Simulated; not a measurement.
Species: AlSi28H36 (central Si replaced) (charge 0, multiplicity 2).

Level of theory: PBE-D3(BJ)/def2-SVP. No frequencies were computed at this level.

Input:
```yaml
crystal:
  periodic: [false, false, false]
  atoms:
    - { symbol: Al, position_ang: [-0.000137, -0.00028, 0.00021] }
    - { symbol: Si, position_ang: [-1.433661, -1.433852, 1.43291] }
    - { symbol: Si, position_ang: [-1.433301, 1.434841, -1.432333] }
    - { symbol: Si, position_ang: [1.43266, -1.434194, -1.432973] }
    - { symbol: Si, position_ang: [1.433913, 1.43264, 1.433575] }
    - { symbol: Si, position_ang: [-2.764255, -2.763266, -0.056109] }
    - { symbol: Si, position_ang: [-2.762295, -0.053603, -2.763711] }
    - { symbol: Si, position_ang: [-2.763112, 0.055562, 2.763099] }
    - { symbol: Si, position_ang: [-2.764677, 2.764293, 0.055736] }
    - { symbol: Si, position_ang: [-0.055645, -2.764157, -2.763732] }
    - { symbol: Si, position_ang: [0.053928, -2.76482, 2.763151] }
    - { symbol: Si, position_ang: [0.056265, 2.765443, -2.760905] }
    - { symbol: Si, position_ang: [-0.055305, 2.764349, 2.762251] }
    - { symbol: Si, position_ang: [2.762985, -2.763975, 0.055365] }
    - { symbol: Si, position_ang: [2.762465, 0.054139, -2.7636] }
    - { symbol: Si, position_ang: [2.762332, -0.056452, 2.7646] }
    - { symbol: Si, position_ang: [2.766507, 2.761299, -0.054294] }
    - { symbol: Si, position_ang: [-4.09776, -1.481314, -1.483587] }
    - { symbol: Si, position_ang: [-4.098374, 1.483828, 1.484134] }
    - { symbol: Si, position_ang: [-1.485212, -4.098244, -1.484831] }
    - { symbol: Si, position_ang: [-1.482756, -1.482403, -4.098282] }
    - { symbol: Si, position_ang: [-1.481545, 1.482747, 4.097054] }
    - { symbol: Si, position_ang: [-1.483729, 4.098931, 1.482824] }
    - { symbol: Si, position_ang: [1.481576, -4.09918, 1.48225] }
    - { symbol: Si, position_ang: [1.482345, -1.485317, 4.098415] }
    - { symbol: Si, position_ang: [1.483307, 1.484973, -4.096775] }
    - { symbol: Si, position_ang: [1.486447, 4.098347, -1.480389] }
    - { symbol: Si, position_ang: [4.097156, -1.483375, 1.483928] }
    - { symbol: Si, position_ang: [4.099341, 1.481383, -1.484595] }
    - { symbol: H, position_ang: [-3.628241, -3.626577, 0.778159] }
    - { symbol: H, position_ang: [-3.62531, 0.781305, -3.627374] }
    - { symbol: H, position_ang: [-3.626039, -0.779366, 3.626859] }
    - { symbol: H, position_ang: [-3.62815, 3.626809, -0.779873] }
    - { symbol: H, position_ang: [0.779379, -3.627157, -3.627293] }
    - { symbol: H, position_ang: [-0.781467, -3.628072, 3.6261] }
    - { symbol: H, position_ang: [-0.777777, 3.630292, -3.623572] }
    - { symbol: H, position_ang: [0.780072, 3.627788, 3.625052] }
    - { symbol: H, position_ang: [3.62647, -3.62732, -0.779381] }
    - { symbol: H, position_ang: [3.624385, -0.780642, -3.62849] }
    - { symbol: H, position_ang: [3.625119, 0.778362, 3.628573] }
    - { symbol: H, position_ang: [3.631262, 3.623288, 0.780527] }
    - { symbol: H, position_ang: [-4.837207, -2.382198, -2.385784] }
    - { symbol: H, position_ang: [-5.182715, -0.784873, -0.787645] }
    - { symbol: H, position_ang: [-5.186448, 0.789905, 0.790555] }
    - { symbol: H, position_ang: [-4.834017, 2.386747, 2.387496] }
    - { symbol: H, position_ang: [-2.387959, -4.833922, -2.388325] }
    - { symbol: H, position_ang: [-0.791227, -5.18604, -0.79086] }
    - { symbol: H, position_ang: [-2.385314, -2.383922, -4.836551] }
    - { symbol: H, position_ang: [-0.786908, -0.787461, -5.184268] }
    - { symbol: H, position_ang: [-2.383176, 2.384585, 4.836052] }
    - { symbol: H, position_ang: [-0.784902, 0.78711, 5.182072] }
    - { symbol: H, position_ang: [-2.386063, 4.835361, 2.386106] }
    - { symbol: H, position_ang: [-0.789965, 5.186013, 0.787522] }
    - { symbol: H, position_ang: [0.785786, -5.184233, 0.785802] }
    - { symbol: H, position_ang: [2.383036, -4.838302, 2.384155] }
    - { symbol: H, position_ang: [0.78825, -0.792364, 5.186766] }
    - { symbol: H, position_ang: [2.385562, -2.388949, 4.833411] }
    - { symbol: H, position_ang: [0.78723, 0.791988, -5.183851] }
    - { symbol: H, position_ang: [2.386294, 2.387097, -4.833803] }
    - { symbol: H, position_ang: [0.79216, 5.184101, -0.783532] }
    - { symbol: H, position_ang: [2.388248, 4.836218, -2.382992] }
    - { symbol: H, position_ang: [4.835346, -2.385787, 2.385648] }
    - { symbol: H, position_ang: [5.182912, -0.787746, 0.78844] }
    - { symbol: H, position_ang: [5.18642, 0.785545, -0.791379] }
    - { symbol: H, position_ang: [4.835689, 2.38417, -2.387504] }
basis:
  gaussian: { orbitals: def2-svp }
hamiltonian:
  xc: pbe
  dispersion: d3bj
relax:
  max_steps: 150
  f_tol: 0.02
scf:
  lower_state_search: light
magnetization:
  spin_polarized: true
  initial_magnetization: 1
```

Output:

```
[...]
these checks for a lower state are left out or cut short: starts, cluster_reference, orbital_swaps, neighbouring_geometries, increment
7769 factors; their error is unknown
mean field evaluation 160: about -227576.1041 eV, gradient 2.6e-4 eV
mean field -227576.10409753 eV, -8363.2675689605 hartree, gradient 1.8e-5 eV, S^2 0.752196; 0 other end points of the search recorded, 0 dependent functions left out
reference -227576.10419566 eV, -8363.2675725666 hartree; 221, 220 occupied and 481, 482 virtual orbitals, 7769 factors
relax step   9: F+E_penalty+E_count = -227581.20681743 eV  Δ(F+E_penalty+E_count) = -2.606e-3 eV  max|allowed force component| = 7.623e-2 eV/Å  Δτ_max = 0.0370 Å  (49 SCF iters, accepted)
these checks for a lower state are left out or cut short: starts, cluster_reference, orbital_swaps, neighbouring_geometries, increment
7769 factors; their error is unknown
mean field -227576.02871794 eV, -8363.2647988117 hartree, gradient 2.5e-5 eV, S^2 0.752548; 0 other end points of the search recorded, 0 dependent functions left out
reference -227576.02881618 eV, -8363.2648024221 hartree; 221, 220 occupied and 481, 482 virtual orbitals, 7769 factors
relax step  10: F+E_penalty+E_count = -227581.13611655 eV  Δ(F+E_penalty+E_count) = +7.070e-2 eV  max|allowed force component| = 5.456e-1 eV/Å  Δτ_max = 0.1955 Å  (49 SCF iters, rejected (line search))
these checks for a lower state are left out or cut short: starts, cluster_reference, orbital_swaps, neighbouring_geometries, increment
7769 factors; their error is unknown
mean field -227576.12654904 eV, -8363.2683940384 hartree, gradient 1.4e-5 eV, S^2 0.752476; 0 other end points of the search recorded, 0 dependent functions left out
reference -227576.12664714 eV, -8363.2683976434 hartree; 221, 220 occupied and 481, 482 virtual orbitals, 7769 factors
relax step  11: F+E_penalty+E_count = -227581.22290365 eV  Δ(F+E_penalty+E_count) = -1.609e-2 eV  max|allowed force component| = 1.550e-1 eV/Å  Δτ_max = 0.0942 Å  (56 SCF iters, accepted)
these checks for a lower state are left out or cut short: starts, cluster_reference, orbital_swaps, neighbouring_geometries, increment
7769 factors; their error is unknown
mean field evaluation 192: about -227576.1165 eV, gradient 1.7e-5 eV
mean field -227576.11649076 eV, -8363.2680244032 hartree, gradient 1.9e-5 eV, S^2 0.752611; 0 other end points of the search recorded, 0 dependent functions left out
reference -227576.11658878 eV, -8363.2680280055 hartree; 221, 220 occupied and 481, 482 virtual orbitals, 7769 factors
relax step  12: F+E_penalty+E_count = -227581.21266320 eV  Δ(F+E_penalty+E_count) = +1.024e-2 eV  max|allowed force component| = 2.865e-1 eV/Å  Δτ_max = 0.0952 Å  (47 SCF iters, rejected (line search))
these checks for a lower state are left out or cut short: starts, cluster_reference, orbital_swaps, neighbouring_geometries, increment
7769 factors; their error is unknown
mean field -227576.13881069 eV, -8363.2688446457 hartree, gradient 2.6e-5 eV, S^2 0.752512; 0 other end points of the search recorded, 0 dependent functions left out
reference -227576.13890876 eV, -8363.2688482495 hartree; 221, 220 occupied and 481, 482 virtual orbitals, 7769 factors
relax step  13: F+E_penalty+E_count = -227581.23852839 eV  Δ(F+E_penalty+E_count) = -1.562e-2 eV  max|allowed force component| = 1.089e-1 eV/Å  Δτ_max = 0.0457 Å  (48 SCF iters, accepted)
these checks for a lower state are left out or cut short: starts, cluster_reference, orbital_swaps, neighbouring_geometries, increment
7769 factors; their error is unknown
mean field -227576.14680165 eV, -8363.2691383078 hartree, gradient 1.3e-5 eV, S^2 0.752535; 0 other end points of the search recorded, 0 dependent functions left out
reference -227576.14689961 eV, -8363.2691419080 hartree; 221, 220 occupied and 481, 482 virtual orbitals, 7769 factors
relax step  14: F+E_penalty+E_count = -227581.24937259 eV  Δ(F+E_penalty+E_count) = -1.084e-2 eV  max|allowed force component| = 9.008e-2 eV/Å  Δτ_max = 0.0500 Å  (50 SCF iters, accepted)
these checks for a lower state are left out or cut short: starts, cluster_reference, orbital_swaps, neighbouring_geometries, increment
7769 factors; their error is unknown
mean field -227576.15424308 eV, -8363.2694117755 hartree, gradient 1.6e-5 eV, S^2 0.752545; 0 other end points of the search recorded, 0 dependent functions left out
reference -227576.15434093 eV, -8363.2694153716 hartree; 221, 220 occupied and 481, 482 virtual orbitals, 7769 factors
relax step  15: F+E_penalty+E_count = -227581.26068490 eV  Δ(F+E_penalty+E_count) = -1.131e-2 eV  max|allowed force component| = 1.102e-1 eV/Å  Δτ_max = 0.0731 Å  (46 SCF iters, accepted)
these checks for a lower state are left out or cut short: starts, cluster_reference, orbital_swaps, neighbouring_geometries, increment
7769 factors; their error is unknown
mean field evaluation 224: about -227576.1554 eV, gradient 2.8e-1 eV
mean field -227576.15618925 eV, -8363.2694832959 hartree, gradient 2.1e-5 eV, S^2 0.752527; 0 other end points of the search recorded, 0 dependent functions left out
reference -227576.15628705 eV, -8363.2694868899 hartree; 221, 220 occupied and 481, 482 virtual orbitals, 7769 factors
relax step  16: F+E_penalty+E_count = -227581.26686855 eV  Δ(F+E_penalty+E_count) = -6.184e-3 eV  max|allowed force component| = 8.709e-2 eV/Å  Δτ_max = 0.0331 Å  (43 SCF iters, accepted)
these checks for a lower state are left out or cut short: starts, cluster_reference, orbital_swaps, neighbouring_geometries, increment
7769 factors; their error is unknown
mean field -227576.15810862 eV, -8363.2695538316 hartree, gradient 2.1e-5 eV, S^2 0.752528; 0 other end points of the search recorded, 0 dependent functions left out
reference -227576.15820646 eV, -8363.2695574269 hartree; 221, 220 occupied and 481, 482 virtual orbitals, 7769 factors
relax step  17: F+E_penalty+E_count = -227581.26880789 eV  Δ(F+E_penalty+E_count) = -1.939e-3 eV  max|allowed force component| = 7.039e-2 eV/Å  Δτ_max = 0.0276 Å  (43 SCF iters, accepted)
these checks for a lower state are left out or cut short: starts, cluster_reference, orbital_swaps, neighbouring_geometries, increment
7769 factors; their error is unknown
mean field -227576.15936012 eV, -8363.2695998233 hartree, gradient 1.2e-5 eV, S^2 0.752526; 0 other end points of the search recorded, 0 dependent functions left out
reference -227576.15945793 eV, -8363.2696034178 hartree; 221, 220 occupied and 481, 482 virtual orbitals, 7769 factors
relax step  18: F+E_penalty+E_count = -227581.27017980 eV  Δ(F+E_penalty+E_count) = -1.372e-3 eV  max|allowed force component| = 1.882e-2 eV/Å  Δτ_max = 0.0268 Å  (44 SCF iters, accepted)
7769 factors; their error is unknown
mean field evaluation 256: about -227576.1590 eV, gradient 2.7e-1 eV
mean field evaluation 288: about -227575.5428 eV, gradient 1.4e0 eV
mean field -227576.15936012 eV, -8363.2695998233 hartree, gradient 1.2e-5 eV, S^2 0.752526; 7 other end points of the search recorded, 0 dependent functions left out
reference -227576.15945793 eV, -8363.2696034178 hartree; 221, 220 occupied and 481, 482 virtual orbitals, 7769 factors
Total energy: -227581.27027761 eV, -8363.4574225768 hartree
Atom 0 at    -0.001106    -0.213985     0.002399 Å, force     0.006145     0.005468     0.001279 eV/Å
Atom 1 at    -1.454209    -1.496902     1.453645 Å, force    -0.007028     0.003611     0.007009 eV/Å
Atom 2 at    -1.284435     1.503656    -1.284986 Å, force    -0.018816    -0.009135     0.000713 eV/Å
Atom 3 at     1.452488    -1.491659    -1.450381 Å, force     0.002915    -0.013313     0.001625 eV/Å
Atom 4 at     1.291460     1.501996     1.288445 Å, force    -0.005311    -0.013099     0.011011 eV/Å
Atom 5 at    -2.763432    -2.839423     0.031469 Å, force     0.003944     0.001519    -0.007603 eV/Å
Atom 6 at    -2.591328    -0.004908    -2.593921 Å, force     0.001396     0.010012    -0.011464 eV/Å
Atom 7 at    -2.765628    -0.044414     2.763020 Å, force    -0.002483     0.002306     0.004462 eV/Å
Atom 8 at    -2.731836     2.781153     0.057217 Å, force     0.001668     0.002155    -0.009073 eV/Å
Atom 9 at     0.031281    -2.837695    -2.757931 Å, force     0.007398     0.006956    -0.004731 eV/Å
Atom 10 at    -0.036501    -2.842909     2.764062 Å, force     0.018235     0.003657    -0.002356 eV/Å
Atom 11 at     0.055771     2.787531    -2.727643 Å, force     0.014781    -0.002358    -0.008074 eV/Å
Atom 12 at    -0.057619     2.781319     2.728152 Å, force    -0.003766     0.009244     0.003150 eV/Å
Atom 13 at     2.758359    -2.839712    -0.029286 Å, force    -0.000662     0.007894    -0.002488 eV/Å
Atom 14 at     2.762945    -0.042264    -2.763568 Å, force    -0.006147     0.001776    -0.002471 eV/Å
Atom 15 at     2.594212    -0.010237     2.597261 Å, force     0.008917     0.016079    -0.000032 eV/Å
Atom 16 at     2.733499     2.782052    -0.056708 Å, force     0.002980     0.001800    -0.009756 eV/Å
Atom 17 at    -4.022731    -1.466533    -1.413398 Å, force    -0.002750     0.002941     0.001039 eV/Å
Atom 18 at    -4.069608     1.467727     1.497094 Å, force     0.003169     0.002559    -0.006835 eV/Å
Atom 19 at    -1.468952    -4.134039    -1.467034 Å, force     0.003599    -0.004652    -0.004376 eV/Å
Atom 20 at    -1.409351    -1.466702    -4.024088 Å, force    -0.002943    -0.004195     0.004838 eV/Å
Atom 21 at    -1.497315     1.467210     4.065656 Å, force     0.004176    -0.004969    -0.001425 eV/Å
Atom 22 at    -1.508005     4.180711     1.505770 Å, force    -0.004972    -0.003235    -0.002489 eV/Å
Atom 23 at     1.461272    -4.135865     1.466616 Å, force     0.010057     0.000515    -0.003610 eV/Å
Atom 24 at     1.409928    -1.472742     4.025298 Å, force     0.005641     0.006540    -0.001312 eV/Å
Atom 25 at     1.495074     1.471827    -4.064587 Å, force     0.003585    -0.000008     0.001848 eV/Å
Atom 26 at     1.511228     4.182841    -1.506383 Å, force    -0.001687    -0.000017     0.004314 eV/Å
Atom 27 at     4.024660    -1.470325     1.413245 Å, force    -0.009022    -0.001877     0.004525 eV/Å
Atom 28 at     4.070041     1.468486    -1.498323 Å, force     0.001414    -0.006123    -0.002314 eV/Å
Atom 29 at    -3.694041    -3.763689     0.783646 Å, force     0.000454     0.001143     0.003228 eV/Å
Atom 30 at    -3.441314     0.917834    -3.447087 Å, force    -0.005084    -0.003114     0.000127 eV/Å
Atom 31 at    -3.696339    -0.788733     3.694194 Å, force     0.000568    -0.003983     0.000443 eV/Å
Atom 32 at    -3.617238     3.614117    -0.843293 Å, force    -0.000580    -0.000193     0.003253 eV/Å
Atom 33 at     0.789645    -3.758867    -3.686833 Å, force    -0.002476    -0.004432     0.002902 eV/Å
Atom 34 at    -0.786606    -3.768720     3.694991 Å, force    -0.006805     0.003713    -0.004856 eV/Å
Atom 35 at    -0.837744     3.623621    -3.616901 Å, force    -0.005595    -0.002486     0.005295 eV/Å
Atom 36 at     0.833716     3.619119     3.617841 Å, force     0.006966    -0.001982     0.000603 eV/Å
Atom 37 at     3.686823    -3.763667    -0.784799 Å, force    -0.003022    -0.002276     0.000122 eV/Å
Atom 38 at     3.686838    -0.789979    -3.698974 Å, force     0.003322    -0.000223     0.004673 eV/Å
Atom 39 at     3.446515     0.911220     3.450490 Å, force    -0.003792    -0.008809     0.000043 eV/Å
Atom 40 at     3.622459     3.617922     0.837096 Å, force    -0.000491    -0.001940     0.006400 eV/Å
Atom 41 at    -4.643132    -2.347137    -2.473415 Å, force     0.000667     0.000771    -0.000883 eV/Å
Atom 42 at    -5.135890    -0.736629    -0.714352 Å, force    -0.000427    -0.000659     0.000555 eV/Å
Atom 43 at    -5.195006     0.804518     0.752205 Å, force    -0.002444     0.000727     0.000401 eV/Å
Atom 44 at    -4.683864     2.435223     2.482761 Å, force    -0.000363    -0.002154     0.002681 eV/Å
Atom 45 at    -2.446126    -4.740301    -2.448540 Å, force    -0.001741    -0.000064     0.000726 eV/Å
Atom 46 at    -0.770746    -5.269979    -0.769881 Å, force    -0.000024    -0.000248     0.002170 eV/Å
Atom 47 at    -2.468780    -2.348548    -4.643931 Å, force    -0.001168     0.002067     0.000159 eV/Å
Atom 48 at    -0.708297    -0.740154    -5.138034 Å, force     0.001288     0.001804     0.000445 eV/Å
Atom 49 at    -2.482470     2.431481     4.685984 Å, force     0.001641     0.000681    -0.003099 eV/Å
Atom 50 at    -0.748841     0.801018     5.186938 Å, force    -0.001061     0.001099     0.003433 eV/Å
Atom 51 at    -2.473446     4.824810     2.471332 Å, force     0.002181     0.000518     0.002441 eV/Å
Atom 52 at    -0.774941     5.269185     0.770191 Å, force     0.001472     0.001199    -0.000029 eV/Å
Atom 53 at     0.761850    -5.267073     0.763071 Å, force    -0.001356    -0.001634     0.000847 eV/Å
Atom 54 at     2.441571    -4.747669     2.441607 Å, force    -0.003686    -0.001728     0.002906 eV/Å
Atom 55 at     0.712698    -0.742111     5.139116 Å, force    -0.001111    -0.002729     0.001104 eV/Å
Atom 56 at     2.471945    -2.352202     4.644306 Å, force    -0.004380    -0.002062    -0.000748 eV/Å
Atom 57 at     0.751949     0.809541    -5.191828 Å, force    -0.002159     0.000720     0.000982 eV/Å
Atom 58 at     2.484392     2.435901    -4.678429 Å, force    -0.000779     0.002812    -0.000644 eV/Å
Atom 59 at     0.782232     5.274690    -0.771364 Å, force    -0.000035    -0.001572    -0.000219 eV/Å
Atom 60 at     2.478619     4.823789    -2.472130 Å, force    -0.001178    -0.001386    -0.001580 eV/Å
Atom 61 at     4.645111    -2.351388     2.472967 Å, force     0.000816     0.000550    -0.001343 eV/Å
Atom 62 at     5.137336    -0.741276     0.712690 Å, force     0.000224     0.000985    -0.001537 eV/Å
Atom 63 at     5.196977     0.804422    -0.756032 Å, force    -0.002489     0.001026     0.001397 eV/Å
Atom 64 at     4.684182     2.433612    -2.486510 Å, force    -0.001784     0.001811     0.002198 eV/Å
Dipole moment:    -0.001389     0.172898     0.004588 e Å
```

Cost: around 2.4 core-hours (rough).
